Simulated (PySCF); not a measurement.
The aim was a calculation of H3Si, doublet, at a GFN2-xTB geometry with MP2/pcseg-1 run with PySCF.

Here is a job for PySCF.
```python
from pyscf import gto, scf, mp

mol = gto.Mole()
mol.atom = '''
Si    0.00388719    0.00123787    0.10591378
H    -1.15681397    2.41125151   -0.48072252
H     2.64271654   -0.22847108   -0.58931893
H    -1.54032325   -2.20011067   -0.41275158
'''
mol.basis = 'pcseg-1'
mol.charge = 0
mol.spin = 1
mol.verbose = 4
mol.build()

mf = scf.UHF(mol)
mf.kernel()

pt = mp.MP2(mf)
pt.kernel()
print('E(MP2) = %.10f' % pt.e_tot)
```

What the program printed (banner, timings and long lists left out):

```
PySCF version 2.14.0

[INPUT] verbose = 4
[INPUT] num. atoms = 4
[INPUT] num. electrons = 17
[INPUT] charge = 0
[INPUT] spin (= nelec alpha-beta = 2S) = 1
[INPUT] symmetry False subgroup None
[INPUT] Mole.unit = angstrom
[INPUT] Symbol           X                Y                Z      unit          X                Y                Z       unit  Magmom
[INPUT]  1 Si     0.003887190000   0.001237870000   0.105913780000 AA    0.007345724494   0.002339235278   0.200148037017 Bohr   0.0
[INPUT]  2 H     -1.156813970000   2.411251510000  -0.480722520000 AA   -2.186061580371   4.556604971344  -0.908433904711 Bohr   0.0
[INPUT]  3 H      2.642716540000  -0.228471080000  -0.589318930000 AA    4.994010485458  -0.431747768584  -1.113651377722 Bohr   0.0
[INPUT]  4 H     -1.540323250000  -2.200110670000  -0.412751580000 AA   -2.910789085800  -4.157606610033  -0.779987443682 Bohr   0.0

nuclear repulsion = 8.45887961601836
number of shells = 9
number of NR pGTOs = 65
number of NR cGTOs = 33
basis = pcseg-1
ecp = {}

******** <class 'pyscf.scf.uhf.UHF'> ********
method = UHF
initial guess = minao
damping factor = 0
level_shift factor = 0
DIIS = <class 'pyscf.scf.diis.CDIIS'>
diis_start_cycle = 1
diis_space = 8
diis_damp = 0
SCF conv_tol = 1e-09
SCF conv_tol_grad = None
SCF max_cycles = 50
direct_scf = True
direct_scf_tol = 1e-13
number electrons alpha = 9  beta = 8
Set gradient conv threshold to 3.16228e-05
init E= -289.573557932361

cycle= 1 E= -290.132890468551  delta_E= -0.559  |g|= 0.206  |ddm|= 1.09
cycle= 2 E= -290.216904981586  delta_E= -0.084  |g|= 0.122  |ddm|= 0.769
cycle= 3 E= -290.246989617865  delta_E= -0.0301  |g|= 0.0811  |ddm|= 0.254
cycle= 4 E= -290.261409760603  delta_E= -0.0144  |g|= 0.0812  |ddm|=  0.1
cycle= 5 E= -290.323907289831  delta_E= -0.0625  |g|= 0.043  |ddm|= 0.566
cycle= 6 E= -290.330405931724  delta_E= -0.0065  |g|= 0.018  |ddm|= 0.187
cycle= 7 E= -290.330792744632  delta_E= -0.000387  |g|= 0.0141  |ddm|= 0.172
cycle= 8 E= -290.331451099115  delta_E= -0.000658  |g|= 0.00446  |ddm|= 0.101
cycle= 9 E= -290.331522686963  delta_E= -7.16e-05  |g|= 0.0021  |ddm|= 0.0159
cycle= 10 E= -290.331539402819  delta_E= -1.67e-05  |g|= 0.00117  |ddm|= 0.00803
cycle= 11 E= -290.331545670633  delta_E= -6.27e-06  |g|= 0.000357  |ddm|= 0.00717
cycle= 12 E= -290.331546260817  delta_E= -5.9e-07  |g|= 5.48e-05  |ddm|= 0.00273
cycle= 13 E= -290.331546272291  delta_E= -1.15e-08  |g|= 4.16e-06  |ddm|= 0.000388
cycle= 14 E= -290.331546272327  delta_E= -3.56e-11  |g|= 5.89e-07  |ddm|= 1.91e-05
Extra cycle  E= -290.331546272328  delta_E= -1.08e-12  |g|= 2.68e-07  |ddm|= 2.64e-06
converged SCF energy = -290.331546272328  <S^2> = 2.3024928  2S+1 = 3.1953045

******** <class 'pyscf.mp.ump2.UMP2'> ********
nocc = (np.int64(9), np.int64(8)), nmo = (33, 33)
E(UMP2) = -290.385187646819  E_corr = -0.0536413744907494
E(SCS-UMP2) = -290.388272385757  E_corr = -0.0567261134286724
E_corr(same-spin) = -0.00881946456949258
E_corr(oppo-spin) = -0.0448219099212568
E(MP2) = -290.3851876468
```

Diagnose this run.

Coordinates in bohr were typed where the program reads ångström. The run ends without an error, but with the wrong result: -290.38519 Eh against -290.69372 Eh for the correct input (193.6 kcal/mol). Signs: nuclear repulsion 8.46 Eh in place of 15.98 Eh; <S^2> 2.30 in place of 0.76; MP2 correlation energy -0.0536 Eh in place of -0.0939 Eh. Mend: convert the coordinates to ångström or declare the unit.
```diff
 mol.atom = '''
-Si    0.00388719    0.00123787    0.10591378
-H    -1.15681397    2.41125151   -0.48072252
-H     2.64271654   -0.22847108   -0.58931893
-H    -1.54032325   -2.20011067   -0.41275158
+    Si    0.002057    0.000655    0.056047
+    H    -0.612160    1.275979   -0.254387
+    H     1.398465   -0.120902   -0.311854
+    H    -0.815104   -1.164248   -0.218419
 '''
```
